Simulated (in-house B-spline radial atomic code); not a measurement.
Successive ionisation energies of polonium; each step leads to the configuration of the next row (after the last: [Kr] 4d10 4f14 5s2 5p4). NIST's values go from ground level to ground level; the uncertainty of those that are theory runs from under 0.1 % in few-electron ions to several per cent in heavy many-electron ones. Computed with a radial B-spline atomic code at the basis-set limit: non-relativistic Hartree-Fock, average of the configuration, point nuclei.

This level leaves out relativity, spin-orbit splitting included, which matters for heavy ions.

```tsv
ion	configuration	ionisation energy (eV)	tabulated value (eV)	tabulated kind	computed minus tabulated (eV)	highest orbital	largest mean radius (bohr)
Po	[Xe] 4f14 5d10 6s2 6p4	8.5	8.41807	measured	0.1	6p	2.895
Po+	[Xe] 4f14 5d10 6s2 6p3	16.2	19.3	semi-empirical	-3.1	6p	2.7169
Po2+	[Xe] 4f14 5d10 6s2 6p2	24.5	27.3	semi-empirical	-2.8	6p	2.5812
Po3+	[Xe] 4f14 5d10 6s2 6p1	?	?	tabulated theory	?	?	?
Po4+	[Xe] 4f14 5d10 6s2	50.6	57	tabulated theory	-6.4	6s	2.1288
Po5+	[Xe] 4f14 5d10 6s1	?	?	tabulated theory	?	?	?
Po6+	[Xe] 4f14 5d10	111.5	108	tabulated theory	3.5	5d	1.1221
Po7+	[Xe] 4f14 5d9	130.6	125	tabulated theory	5.6	5d	1.1
Po8+	[Xe] 4f14 5d8	150.3	146.1	tabulated theory	4.2	5d	1.08
Po9+	[Xe] 4f14 5d7	170.6	166	tabulated theory	4.6	5d	1.0614
Po10+	[Xe] 4f14 5d6	191.5	186	tabulated theory	5.5	5d	1.0439
Po11+	[Xe] 4f14 5d5	212.8	209	tabulated theory	3.8	5d	1.0275
Po12+	[Xe] 4f14 5d4	234.7	235	tabulated theory	-0.3	5d	1.012
Po13+	[Xe] 4f14 5d3	257.0	257	tabulated theory	0.0	5d	0.99732
Po14+	[Xe] 4f14 5d2	?	?	tabulated theory	?	?	?
Po15+	[Xe] 4f14 5d1	303.2	304	tabulated theory	-0.8	5d	0.96998
Po16+	[Xe] 4f14	399.8	416	tabulated theory	-16.2	5p	0.87949
Po17+	[Kr] 4d10 4f14 5s2 5p5	425.4	444	tabulated theory	-18.6	5p	0.87072
```

Question: Fill in the row of Po3+.

Answer: ionisation energy (eV): 33.5; tabulated value (eV): 36; computed minus tabulated (eV): -2.5; highest orbital: 6p; largest mean radius (bohr): 2.4712.

Question: Fill in the row of Po5+.

Answer: ionisation energy (eV): 62.0; tabulated value (eV): 69.1; computed minus tabulated (eV): -7.1; highest orbital: 6s; largest mean radius (bohr): 2.0656.

Question: Fill in the row of Po14+.

Answer: ionisation energy (eV): 279.9; tabulated value (eV): 281; computed minus tabulated (eV): -1.1; highest orbital: 5d; largest mean radius (bohr): 0.98333.

Question: Where is the largest jump?

Answer: From Po to Po+, by a factor of 1.90 (8.5321 to 16.173 eV); the highest orbital goes from 6p to 6p.

Question: How far is this level of theory from the measured and semi-empirical values?

Answer: Over those 3 rows the differences run from -3.13 to +0.114 eV (mean absolute value 2 eV). The calculation leaves out relativity, correlation and, in open shells, the multiplet splittings that an average leaves out.

Cost: 19 timed runs behind this took 0.07 to 0.27 s of wall time each (median 0.12 s), on one thread (processor not recorded).
